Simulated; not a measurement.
Species: neutral uranium. Configuration: [Rn] 5f3 6d1 7s2.

Method: scalar-relativistic Kohn-Sham, exchange-only r2SCAN, spin-unpolarised, spherical densities, finite nucleus; meta-GGA in the generalised Kohn-Sham scheme; Fermi nuclear charge, rms radius 5.8571 fm; computed with a radial shooting solver on a logarithmic mesh with Libxc functionals.

Energy parts (hartree):
| part | energy |
|---|---|
| total | -27958.8946 |
| kinetic | 32843.2906 |
| electron-nucleus | -70741.5180 |
| Hartree | 10405.4854 |
| exchange | -466.1526 |

Orbitals (lengths in bohr, moments of r in powers of bohr; <r^-3> diverges for s and p1/2; r(max) is where P^2 peaks):
orbital  occ.  eigenvalue (hartree)  <r^-3>      <r>    r(max)       <r^4>
1s          2             -4264.835       -  0.01366  0.008129   1.962e-07
2s          2             -798.8288       -  0.05732   0.04830  0.00002686
2p          6             -664.0040   47520  0.05340   0.04127  0.00002444
3s          2             -202.2503       -   0.1478    0.1366   0.0009454
3p          6             -164.6735   11550   0.1520    0.1394    0.001128
3d         10             -131.8884    1280   0.1384    0.1141   0.0008735
4s          2             -51.86663       -   0.3202    0.3044     0.01910
4p          6             -39.53912    3035   0.3445    0.3251     0.02647
4d         10             -27.02956   306.9   0.3578    0.3283     0.03342
4f         14             -13.79096   68.32   0.3548    0.2862     0.03888
5s          2             -11.54759       -   0.6697    0.6347      0.3515
5p          6              -7.75138   706.9   0.7523    0.7039      0.5760
5d         10              -3.68624   58.67   0.8836    0.7955       1.198
5f          3              -0.07573   5.435    1.508     1.060       23.94
6s          2              -1.77274       -    1.485     1.358       8.722
6p          6              -0.85838   113.2    1.822     1.615       21.16
6d          1              -0.05216   3.622    3.371     2.409       419.9
7s          2              -0.13337       -    4.250     3.617       652.9

The highest occupied level is 6d at -1.419 eV. For comparison, the ionisation energy in NIST's Atomic Spectra Database is 6.194 eV (measured). In exact Kohn-Sham theory the highest level is minus the ionisation energy, but local and semilocal functionals leave it too shallow, through self-interaction and a potential that decays too fast; potentials with the right tail come closer.

Beside tabulated values, note that spin-unpolarised runs miss the spin-polarisation part of the exchange energy of open shells, and scalar-relativistic runs lack spin-orbit coupling.

Cost: the run behind this took 0.16 s on one thread (processor not recorded).
